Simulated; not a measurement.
Coupled-cluster diagnostics for Cr₂B₂.

Geometry of the singlet (r2SCAN-D4/def2-SVP):

```csv
atom,x (Å),y (Å),z (Å)
Cr1,0.6868,-0.6628,-0.3794
Cr2,-0.9814,0.2704,-0.1375
B3,0.5501,1.1665,-0.7078
B4,-0.2555,-0.7741,1.2246
```

Correlated methods freeze 12 core orbitals; core or outer-core shells of Cr are correlated, in sets that lack core-valence functions. Another isomer (triplet) lies 4.30 eV lower at PBE0-D4/def2-TZVP; other spin states weren't run for this one.

(1) Estimate the CCSD(T) correlation energy, the shares of MP2 and (T), T1 and the reference's ⟨S²⟩ for: charge 0, singlet, own geometry in def2-TZVPP; and the rough time on 4 threads of Arm Neoverse V1 on a shared host.

Answers

(1) 
```tsv
state	basis	correlation (eV)	MP2 share (%)	(T) share (%)	T1	⟨S²⟩ (pure)	wall time	remarks
charge 0, singlet, own geometry	def2-TZVPP	-46.141	90.0	10.5	0.196	0.00 (0.00)	2.7 min	flagged by the program, large T1, restricted SCF unstable
```
Customary marks for T1 are 0.02 (closed shells), 0.045 (open shells) and about 0.05 (3d metals). T1 exceeds 0.02 in 1 of 1 rows and 0.045 in 1; the higher it lies, the less the single-reference result can be trusted.
